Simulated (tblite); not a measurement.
Method: GFN2-xTB as coded in tblite; computed harmonic values from a numerical Hessian at the method's own geometry, unscaled. Errors from tens to a few hundred cm⁻¹ against measured bands are possible. Modes of hydrogen on phosphorus and silicon can be 10 to 20 % off. One conformer each. Thermal functions are those of the rigid rotor and harmonic oscillator, without mixing of conformers.

Problem. Order these by their heat capacity Cp at 298.15 K, highest first (cal/(mol K)).
A. `Clc1ncon1`
B. `Cc1ccnnc1C1CCC1`
C. `C[P@@H+](CC)C1=CCCC1`
D. `FCCC([SiH3])([SiH3])S[SiH3]`

Solution. D (53.5), C (44.8), B (40.2), A (17.1).

```csv
SMILES,atoms,mass (u),symmetry number,modes under 300 cm⁻¹,ZPE (kcal/mol),S translation (cal/(mol K)),S rotation,S vibration,S,Cp
FCCC([SiH3])([SiH3])S[SiH3],21,184.00,1,12,87.1,41.6,30.9,45.0,117.5,53.5
CC[P@H+](C)C1=CCCC1,25,143.10,1,10,135.6,40.8,29.8,37.3,107.9,44.8
Cc1ccnnc1C1CCC1,23,148.10,1,8,120.2,40.9,30.0,29.6,100.5,40.2
Clc1ncon1,7,103.98,1,2,22.6,39.9,26.4,5.2,71.5,17.1
```

Entropies and Cp are for 298.15 K and 1 bar.

Time and hardware: of two of the runs behind this (GFN2-xTB harmonic vibrations; inputs of 21 to 23 atoms), the shorter needed 0.93 s of wall time and the longer 2.1 s, on one thread of Arm Neoverse N1 or Arm Neoverse V2. The hosts were shared with other jobs, which can slow a run.
